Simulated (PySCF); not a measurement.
PySCF input file for VF₄, SMILES [F][V]([F])([F])[F] (connectivity only; charge and spin as stated), neutral, multiplicity 2, PBE/def2-TZVP. Coordinates come from a B3LYP-D3(BJ)/def2-SVP optimisation. The multiplicity is an assumed one; other spin states were not compared. The isomer is the one that the SMILES or the coordinates give; other isomers of the formula were not compared.

```python
import numpy as np
from pyscf import gto, scf, dft, lo
from pyscf.data import radii
from pyscf.prop.polarizability import uks as pol

mol = gto.M(
    atom='''
    V     0.00000000    0.00000000   -0.00000000
    F     1.02910553    1.02910554    0.90190083
    F    -1.02910553   -1.02910552    0.90190085
    F     1.02910553   -1.02910554   -0.90190083
    F    -1.02910553    1.02910552   -0.90190085
    ''',
    basis='def2-TZVP',
    charge=0,
    spin=1,
    max_memory=1600,
    verbose=4,
)
mf = dft.UKS(mol, xc='pbe').density_fit(auxbasis='def2-universal-jkfit')
mf.grids.level = 3
mf.conv_tol = 1e-10
mf.max_cycle = 100
mf.kernel()
fine, coarse = mf.grids, dft.Grids(mol).set(level=1).build(with_non0tab=True)
for _ in range(3):  # follow internal instabilities
    mf.grids = coarse
    mo, _, stable, _ = mf.stability(return_status=True, nroots=4)
    mf.grids = fine
    if stable:
        break
    mf.kernel(mf.make_rdm1(mo, mf.mo_occ))
mf.analyze()

# [left out here: the lines that compute and print the populations, bond orders and multipoles]
```

It prints:

```
PySCF version 2.14.0

[INPUT] verbose = 4
[INPUT] num. atoms = 5
[INPUT] num. electrons = 59
[INPUT] charge = 0
[INPUT] spin (= nelec alpha-beta = 2S) = 1
[INPUT] symmetry False subgroup None
[INPUT] Mole.unit = angstrom
[INPUT] Symbol           X                Y                Z      unit          X                Y                Z       unit  Magmom
[INPUT]  1 V      0.000000000000   0.000000000000   0.000000000000 AA    0.000000000000   0.000000000000   0.000000000000 Bohr   0.0
[INPUT]  2 F      1.029105530000   1.029105540000   0.901900830000 AA    1.944727604975   1.944727623873   1.704345560218 Bohr   0.0
[INPUT]  3 F     -1.029105530000  -1.029105520000   0.901900850000 AA   -1.944727604975  -1.944727586078   1.704345598012 Bohr   0.0
[INPUT]  4 F      1.029105530000  -1.029105540000  -0.901900830000 AA    1.944727604975  -1.944727623873  -1.704345560218 Bohr   0.0
[INPUT]  5 F     -1.029105530000   1.029105520000  -0.901900850000 AA   -1.944727604975   1.944727586078  -1.704345598012 Bohr   0.0

nuclear repulsion = 348.007507572786
number of shells = 59
number of NR pGTOs = 276
number of NR cGTOs = 169
basis = def2-TZVP
ecp = {}


[settings echo left out]
init E= -1343.14744713333
  alpha nocc = 30  HOMO = -0.273331080825907  LUMO = -0.269780302963323
  beta  nocc = 29  HOMO = -0.50930701583425  LUMO = -0.273331080825899

WARN: HOMO -0.273331080825907 >= LUMO -0.273331080825899

cycle= 1 E= -1343.03063775187  delta_E= 0.117  |g|= 0.76  |ddm|= 1.61
  alpha nocc = 30  HOMO = -0.217068577930273  LUMO = -0.182829437147795
  beta  nocc = 29  HOMO = -0.256452952156903  LUMO = -0.207665528019095
  HOMO = -0.21706857793  LUMO = -0.207665528019  gap/eV = 0.25587
cycle= 2 E= -1337.87075546184  delta_E= 5.16  |g|= 4.67  |ddm|= 1.43
  alpha nocc = 30  HOMO = -0.115462011338635  LUMO = -0.0542294255306763
  beta  nocc = 29  HOMO = -0.309873827492758  LUMO = -0.0925429018693118
  HOMO = -0.115462011339  LUMO = -0.0925429018693  gap/eV = 0.62366
[...]
spin_pop of  2 F 4dxy      0.00000
spin_pop of  2 F 4dyz      0.00000
spin_pop of  2 F 4dz^2    -0.00000
spin_pop of  2 F 4dxz      0.00000
spin_pop of  2 F 4dx2-y2   -0.00000
spin_pop of  2 F 4f-3      0.00000
spin_pop of  2 F 4f-2     -0.00000
spin_pop of  2 F 4f-1     -0.00000
spin_pop of  2 F 4f+0     -0.00000
spin_pop of  2 F 4f+1     -0.00000
spin_pop of  2 F 4f+2     -0.00000
spin_pop of  2 F 4f+3      0.00000
spin_pop of  3 F 1s       -0.00000
spin_pop of  3 F 2s        0.00039
spin_pop of  3 F 3s        0.00010
spin_pop of  3 F 4s        0.00000
spin_pop of  3 F 5s        0.00000
spin_pop of  3 F 2px      -0.00459
spin_pop of  3 F 2py      -0.00459
spin_pop of  3 F 2pz       0.02757
spin_pop of  3 F 3px       0.00019
spin_pop of  3 F 3py       0.00019
spin_pop of  3 F 3pz       0.00149
spin_pop of  3 F 4px      -0.00000
spin_pop of  3 F 4py      -0.00000
spin_pop of  3 F 4pz      -0.00000
spin_pop of  3 F 3dxy     -0.00000
spin_pop of  3 F 3dyz     -0.00001
spin_pop of  3 F 3dz^2    -0.00001
spin_pop of  3 F 3dxz     -0.00001
spin_pop of  3 F 3dx2-y2   -0.00001
spin_pop of  3 F 4dxy      0.00000
spin_pop of  3 F 4dyz      0.00000
spin_pop of  3 F 4dz^2    -0.00000
spin_pop of  3 F 4dxz      0.00000
spin_pop of  3 F 4dx2-y2   -0.00000
spin_pop of  3 F 4f-3      0.00000
spin_pop of  3 F 4f-2     -0.00000
spin_pop of  3 F 4f-1     -0.00000
spin_pop of  3 F 4f+0     -0.00000
spin_pop of  3 F 4f+1     -0.00000
spin_pop of  3 F 4f+2     -0.00000
spin_pop of  3 F 4f+3      0.00000
spin_pop of  4 F 1s       -0.00000
spin_pop of  4 F 2s        0.00039
spin_pop of  4 F 3s        0.00010
spin_pop of  4 F 4s        0.00000
spin_pop of  4 F 5s        0.00000
spin_pop of  4 F 2px      -0.00459
spin_pop of  4 F 2py      -0.00459
spin_pop of  4 F 2pz       0.02757
spin_pop of  4 F 3px       0.00019
spin_pop of  4 F 3py       0.00019
spin_pop of  4 F 3pz       0.00149
spin_pop of  4 F 4px      -0.00000
spin_pop of  4 F 4py      -0.00000
spin_pop of  4 F 4pz      -0.00000
spin_pop of  4 F 3dxy     -0.00000
spin_pop of  4 F 3dyz     -0.00001
spin_pop of  4 F 3dz^2    -0.00001
spin_pop of  4 F 3dxz     -0.00001
spin_pop of  4 F 3dx2-y2   -0.00001
spin_pop of  4 F 4dxy      0.00000
spin_pop of  4 F 4dyz      0.00000
spin_pop of  4 F 4dz^2    -0.00000
spin_pop of  4 F 4dxz      0.00000
spin_pop of  4 F 4dx2-y2   -0.00000
spin_pop of  4 F 4f-3      0.00000
spin_pop of  4 F 4f-2     -0.00000
spin_pop of  4 F 4f-1     -0.00000
spin_pop of  4 F 4f+0     -0.00000
spin_pop of  4 F 4f+1     -0.00000
spin_pop of  4 F 4f+2     -0.00000
spin_pop of  4 F 4f+3      0.00000
 ** Mulliken Spin Density (per atom)  **
spin density of  0 V =      0.91717
spin density of  1 F =      0.02071
spin density of  2 F =      0.02071
spin density of  3 F =      0.02071
spin density of  4 F =      0.02071
 ** Mulliken pop alpha/beta on meta-lowdin orthogonal AOs **
 ** Mulliken pop       alpha | beta **
pop of  0 V 1s        1.00000 | 1.00000
pop of  0 V 2s        0.99990 | 0.99990
pop of  0 V 3s        0.99992 | 0.99978
pop of  0 V 4s        0.11137 | 0.10512
pop of  0 V 5s        0.00223 | 0.00173
pop of  0 V 6s        0.00070 | 0.00059
pop of  0 V 2px       0.99998 | 0.99998
pop of  0 V 2py       0.99998 | 0.99998
pop of  0 V 2pz       0.99998 | 0.99998
pop of  0 V 3px       0.99955 | 0.99959
pop of  0 V 3py       0.99955 | 0.99959
pop of  0 V 3pz       0.99965 | 0.99956
pop of  0 V 4px       0.00341 | 0.00333
pop of  0 V 4py       0.00341 | 0.00333
pop of  0 V 4pz       0.00437 | 0.00407
pop of  0 V 5px       0.00127 | 0.00116
pop of  0 V 5py       0.00127 | 0.00116
pop of  0 V 5pz       0.00108 | 0.00086
pop of  0 V 3dxy      0.29418 | 0.27251
pop of  0 V 3dyz      0.25579 | 0.24015
pop of  0 V 3dz^2     0.97985 | 0.16530
pop of  0 V 3dxz      0.25579 | 0.24015
pop of  0 V 3dx2-y2    0.25035 | 0.22129
pop of  0 V 4dxy      0.00340 | 0.00298
pop of  0 V 4dyz      0.00272 | 0.00251
pop of  0 V 4dz^2     0.01050 | 0.00013
pop of  0 V 4dxz      0.00272 | 0.00251
pop of  0 V 4dx2-y2    0.00002 | 0.00000
pop of  0 V 5dxy      0.00035 | 0.00037
pop of  0 V 5dyz      0.00032 | 0.00031
pop of  0 V 5dz^2     0.00060 | 0.00006
pop of  0 V 5dxz      0.00032 | 0.00031
pop of  0 V 5dx2-y2    0.00009 | 0.00009
pop of  0 V 6dxy      0.00009 | 0.00009
pop of  0 V 6dyz      0.00008 | 0.00008
pop of  0 V 6dz^2     0.00090 | 0.00003
pop of  0 V 6dxz      0.00008 | 0.00008
pop of  0 V 6dx2-y2    0.00005 | 0.00005
pop of  0 V 4f-3      0.00054 | 0.00053
pop of  0 V 4f-2      0.00043 | 0.00044
pop of  0 V 4f-1      0.00046 | 0.00043
pop of  0 V 4f+0      0.00035 | 0.00041
pop of  0 V 4f+1      0.00046 | 0.00043
pop of  0 V 4f+2      0.00052 | 0.00052
pop of  0 V 4f+3      0.00054 | 0.00053
pop of  1 F 1s        0.99998 | 0.99998
pop of  1 F 2s        0.96024 | 0.95984
pop of  1 F 3s        0.00143 | 0.00133
pop of  1 F 4s        0.00019 | 0.00018
pop of  1 F 5s        0.00001 | 0.00001
pop of  1 F 2px       0.89729 | 0.90189
pop of  1 F 2py       0.89729 | 0.90189
pop of  1 F 2pz       0.94027 | 0.91270
pop of  1 F 3px       0.00073 | 0.00054
pop of  1 F 3py       0.00073 | 0.00054
pop of  1 F 3pz       0.00207 | 0.00058
pop of  1 F 4px       0.00006 | 0.00006
pop of  1 F 4py       0.00006 | 0.00006
pop of  1 F 4pz       0.00006 | 0.00006
pop of  1 F 3dxy      0.00044 | 0.00044
pop of  1 F 3dyz      0.00041 | 0.00042
pop of  1 F 3dz^2     0.00037 | 0.00038
pop of  1 F 3dxz      0.00041 | 0.00042
pop of  1 F 3dx2-y2    0.00043 | 0.00044
pop of  1 F 4dxy      0.00005 | 0.00004
pop of  1 F 4dyz      0.00004 | 0.00004
pop of  1 F 4dz^2     0.00004 | 0.00004
pop of  1 F 4dxz      0.00004 | 0.00004
pop of  1 F 4dx2-y2    0.00005 | 0.00005
pop of  1 F 4f-3      0.00001 | 0.00001
pop of  1 F 4f-2      0.00001 | 0.00001
pop of  1 F 4f-1      0.00001 | 0.00001
pop of  1 F 4f+0      0.00000 | 0.00000
pop of  1 F 4f+1      0.00001 | 0.00001
pop of  1 F 4f+2      0.00001 | 0.00001
pop of  1 F 4f+3      0.00001 | 0.00001
pop of  2 F 1s        0.99998 | 0.99998
pop of  2 F 2s        0.96024 | 0.95984
pop of  2 F 3s        0.00143 | 0.00133
pop of  2 F 4s        0.00019 | 0.00018
pop of  2 F 5s        0.00001 | 0.00001
pop of  2 F 2px       0.89729 | 0.90189
pop of  2 F 2py       0.89729 | 0.90189
pop of  2 F 2pz       0.94027 | 0.91270
pop of  2 F 3px       0.00073 | 0.00054
pop of  2 F 3py       0.00073 | 0.00054
pop of  2 F 3pz       0.00207 | 0.00058
pop of  2 F 4px       0.00006 | 0.00006
pop of  2 F 4py       0.00006 | 0.00006
pop of  2 F 4pz       0.00006 | 0.00006
pop of  2 F 3dxy      0.00044 | 0.00044
pop of  2 F 3dyz      0.00041 | 0.00042
pop of  2 F 3dz^2     0.00037 | 0.00038
pop of  2 F 3dxz      0.00041 | 0.00042
pop of  2 F 3dx2-y2    0.00043 | 0.00044
pop of  2 F 4dxy      0.00005 | 0.00004
pop of  2 F 4dyz      0.00004 | 0.00004
pop of  2 F 4dz^2     0.00004 | 0.00004
pop of  2 F 4dxz      0.00004 | 0.00004
pop of  2 F 4dx2-y2    0.00005 | 0.00005
pop of  2 F 4f-3      0.00001 | 0.00001
pop of  2 F 4f-2      0.00001 | 0.00001
pop of  2 F 4f-1      0.00001 | 0.00001
pop of  2 F 4f+0      0.00000 | 0.00000
pop of  2 F 4f+1      0.00001 | 0.00001
pop of  2 F 4f+2      0.00001 | 0.00001
pop of  2 F 4f+3      0.00001 | 0.00001
pop of  3 F 1s        0.99998 | 0.99998
pop of  3 F 2s        0.96024 | 0.95984
pop of  3 F 3s        0.00143 | 0.00133
pop of  3 F 4s        0.00019 | 0.00018
pop of  3 F 5s        0.00001 | 0.00001
pop of  3 F 2px       0.89729 | 0.90189
pop of  3 F 2py       0.89729 | 0.90189
pop of  3 F 2pz       0.94027 | 0.91270
pop of  3 F 3px       0.00073 | 0.00054
pop of  3 F 3py       0.00073 | 0.00054
pop of  3 F 3pz       0.00207 | 0.00058
pop of  3 F 4px       0.00006 | 0.00006
pop of  3 F 4py       0.00006 | 0.00006
pop of  3 F 4pz       0.00006 | 0.00006
pop of  3 F 3dxy      0.00044 | 0.00044
pop of  3 F 3dyz      0.00041 | 0.00042
pop of  3 F 3dz^2     0.00037 | 0.00038
pop of  3 F 3dxz      0.00041 | 0.00042
pop of  3 F 3dx2-y2    0.00043 | 0.00044
pop of  3 F 4dxy      0.00005 | 0.00004
pop of  3 F 4dyz      0.00004 | 0.00004
pop of  3 F 4dz^2     0.00004 | 0.00004
pop of  3 F 4dxz      0.00004 | 0.00004
pop of  3 F 4dx2-y2    0.00005 | 0.00005
pop of  3 F 4f-3      0.00001 | 0.00001
pop of  3 F 4f-2      0.00001 | 0.00001
pop of  3 F 4f-1      0.00001 | 0.00001
pop of  3 F 4f+0      0.00000 | 0.00000
pop of  3 F 4f+1      0.00001 | 0.00001
pop of  3 F 4f+2      0.00001 | 0.00001
pop of  3 F 4f+3      0.00001 | 0.00001
pop of  4 F 1s        0.99998 | 0.99998
pop of  4 F 2s        0.96024 | 0.95984
pop of  4 F 3s        0.00143 | 0.00133
pop of  4 F 4s        0.00019 | 0.00018
pop of  4 F 5s        0.00001 | 0.00001
pop of  4 F 2px       0.89729 | 0.90189
pop of  4 F 2py       0.89729 | 0.90189
pop of  4 F 2pz       0.94027 | 0.91270
pop of  4 F 3px       0.00073 | 0.00054
pop of  4 F 3py       0.00073 | 0.00054
pop of  4 F 3pz       0.00207 | 0.00058
pop of  4 F 4px       0.00006 | 0.00006
pop of  4 F 4py       0.00006 | 0.00006
pop of  4 F 4pz       0.00006 | 0.00006
pop of  4 F 3dxy      0.00044 | 0.00044
pop of  4 F 3dyz      0.00041 | 0.00042
pop of  4 F 3dz^2     0.00037 | 0.00038
pop of  4 F 3dxz      0.00041 | 0.00042
pop of  4 F 3dx2-y2    0.00043 | 0.00044
pop of  4 F 4dxy      0.00005 | 0.00004
pop of  4 F 4dyz      0.00004 | 0.00004
pop of  4 F 4dz^2     0.00004 | 0.00004
pop of  4 F 4dxz      0.00004 | 0.00004
pop of  4 F 4dx2-y2    0.00005 | 0.00005
pop of  4 F 4f-3      0.00001 | 0.00001
pop of  4 F 4f-2      0.00001 | 0.00001
pop of  4 F 4f-1      0.00001 | 0.00001
pop of  4 F 4f+0      0.00000 | 0.00000
pop of  4 F 4f+1      0.00001 | 0.00001
pop of  4 F 4f+2      0.00001 | 0.00001
pop of  4 F 4f+3      0.00001 | 0.00001
In total            30.00000 | 29.00000
 [note: PySCF takes these on meta-Lowdin orbitals]
 ** Mulliken atomic charges   ( Nelec_alpha | Nelec_beta ) **
charge of  0V =      1.53892  (    11.18913     10.27195 )
charge of  1F =     -0.38473  (     4.70272      4.68201 )
charge of  2F =     -0.38473  (     4.70272      4.68201 )
charge of  3F =     -0.38473  (     4.70272      4.68201 )
charge of  4F =     -0.38473  (     4.70272      4.68201 )
Dipole moment(X, Y, Z, Debye): -0.00002, -0.00000,  0.00000
Mulliken charges [ 1.4565 -0.3641 -0.3641 -0.3641 -0.3641] spin [0.9563 0.0109 0.0109 0.0109 0.0109]
lowdin charges [ 0.4902 -0.1226 -0.1226 -0.1226 -0.1226] spin [0.9284 0.0179 0.0179 0.0179 0.0179]
meta_lowdin charges [ 1.5389 -0.3847 -0.3847 -0.3847 -0.3847] spin [0.9172 0.0207 0.0207 0.0207 0.0207]
bond order V1-F2: Mayer 1.016, Wiberg (Lowdin) 1.567
bond order V1-F3: Mayer 1.016, Wiberg (Lowdin) 1.567
bond order V1-F4: Mayer 1.016, Wiberg (Lowdin) 1.567
bond order V1-F5: Mayer 1.016, Wiberg (Lowdin) 1.567
dipole / D [-0. -0.  0.] traceless quadrupole (Buckingham) / D A [[-0.5359  0.     -0.    ]
 [ 0.     -0.5359 -0.    ]
 [-0.     -0.      1.0718]]
ESP charges [ 1.0988 -0.2747 -0.2747 -0.2747 -0.2747]
Isotropic polarizability 32.10706342
Polarizability anisotropy 1.87567693398
```

The calculation finished and met its thresholds.
